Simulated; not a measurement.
A set of 12 reactions (redistribution), with CCSD(T)/CBS values in kJ/mol:

```tsv
reaction	ΔE
`C[Se][Ti]([F])([F])[Se]C` + `[OH][InH][Cl]` → `C[Se][InH][Cl]` + `C[Se][Ti]([OH])([F])[F]`	-94.9
`F[B]([AlH2])[SiH3]` + `C[SiH2][SiH](F)Cl` → `C[SiH2][B]([AlH2])[SiH3]` + `F[SiH](F)Cl`	-52.0
`BO[SiH2]C#C` + `C[SiH2]S[SiH3]` → `C#C[SiH2]S[SiH3]` + `BO[SiH2]C`	-1.6
`CN[SiH](C)N` + `[F][Ge]([F])([F])[SiH3]` → `CN[SiH](N)F` + `[CH3][Ge]([F])([F])[SiH3]`	-94.4
`[F][Sn]([F])([F])[Cl]` + `C#CO[SiH2]Br` → `[F][Sn]([F])([Cl])[Br]` + `C#CO[SiH2]F`	-107.9
`[OH][Al]([OH])[F]` + `[Se]=CBr` → `[OH][Al]([F])[Br]` + `OC=[Se]`	-33.9
`C[S][Al]([F])[F]` + `C[Si](C)(C)[Ga]([Cl])[Cl]` → `C[Si](C)(C)[Al]([F])[F]` + `C[S][Ga]([Cl])[Cl]`	47.9
`O[Si](Cl)(Br)Br` + `F[CH2][GeH3]` → `O[SiH](Cl)Br` + `F[CH2][GeH2][Br]`	0.6
`FC[Se][SiH3]` + `CBOC(C)=O` → `CB[Se]CF` + `CC(=O)O[SiH3]`	-2.6
`O=[CH][SnH3]` + `C[Se][GeH3]` → `[CH3][SnH3]` + `O=C[Se][GeH3]`	-72.3
`[OH][Al]([OH])[F]` + `B[SiH2]OC` → `C[O][Al]([OH])[OH]` + `B[SiH2]F`	10.8
`O[SiH2]SS` + `[OH][Ga]([F])[Cl]` → `F[SiH2]SS` + `[OH][Ga]([OH])[Cl]`	-19.5
```

Gas-phase electronic energies from the program, PBE0-D4/def2-TZVP geometries. CCSD(T)/CBS adds triple-zeta CCSD(T) − MP2 to the extrapolated MP2 energy (def2 sets, frozen cores). DFT in def2-TZVPP. B3LYP here is the variant with VWN-RPA as its local correlation; programs differ in this. def2 core potentials past Kr. For Br, Ga, Ge, In, Se, Sn, Ti outer-core shells are correlated without core-valence functions, which leaves a few kJ/mol of doubt a bond. Scalar relativity is left out up to krypton. Each species was taken in one conformer, which may not be the lowest.

(1) Give the mean, mean absolute and largest difference (level minus CCSD(T)/CBS, kJ/mol) for: PBE-D4, ωB97X-V, ωB97M-V, PBE, r2SCAN, PBE0, B3LYP, MP2/def2-TZVPP, CCSD/def2-TZVPP, CCSD(T)/def2-TZVPP, SCS-MP2/def2-QZVPP, HF/CBS(def2), MP2/CBS(def2), CCSD/CBS(def2). (Estimate.)

The largest T1 diagnostic in the set is 0.022, for `C[Se][Ti]([OH])([F])[F]` (customary mark 0.02).

CCSD(T)/CBS is a level of theory with its own doubt, and the functionals carry their triple-zeta basis error, so these figures describe this set and don't rank the functionals.

Results:

(1) The program gave:
| level | mean | mean absolute | largest |
| --- | --- | --- | --- |
| PBE-D4 | 2.8 | 6.1 | 20.9 |
| ωB97X-V | 0.0 | 6.6 | -14.9 |
| ωB97M-V | 0.0 | 4.9 | -13.6 |
| PBE | 2.3 | 6.8 | 23.9 |
| r2SCAN | -0.7 | 4.2 | -11.0 |
| PBE0 | -0.2 | 6.5 | 15.8 |
| B3LYP | 0.3 | 6.3 | 19.5 |
| MP2/def2-TZVPP | 0.5 | 3.8 | 10.2 |
| CCSD/def2-TZVPP | -1.2 | 3.3 | -13.0 |
| CCSD(T)/def2-TZVPP | 0.1 | 1.9 | -4.8 |
| SCS-MP2/def2-QZVPP | 0.9 | 2.2 | 8.7 |
| HF/CBS(def2) | -5.2 | 12.5 | -37.2 |
| MP2/CBS(def2) | 0.5 | 3.9 | 9.6 |
| CCSD/CBS(def2) | -1.2 | 2.5 | -12.1 |

Wall times of runs on species here (4 to 16 atoms): PBE-D4/def2-TZVPP single point (47 runs), 0.9 to 14 s each on 2 to 4 threads, plus one NVIDIA H100 GPU for 4 of the runs; CCSD(T)/def2-QZVPP single point, 4.8 s on one NVIDIA H100 GPU, with 2 threads; B97M-V/def2-TZVPP single point (38 runs), 2.5 to 23 s each on 2 to 4 threads, plus one NVIDIA H100 GPU for 3 of the runs; wB97M-V/def2-TZVPP single point (47 runs), 3.3 to 35 s each on 2 to 4 threads, plus one NVIDIA H100 GPU for 4 of the runs; PBE0-D4/def2-TZVP relaxation (47 runs), 4.8 s to 2.6 min each on 2 to 4 threads, plus one NVIDIA H100 GPU for 5 of the runs; PBE0-D4/def2-TZVP vibrational analysis (38 runs), 30 s to 4.4 min each on 2 to 4 threads, plus one NVIDIA H100 GPU for 3 of the runs. They ran on various AMD EPYC, Arm Neoverse and Intel Xeon processors (where recorded). Some hosts and some GPUs were shared with other jobs. The program was a development build.
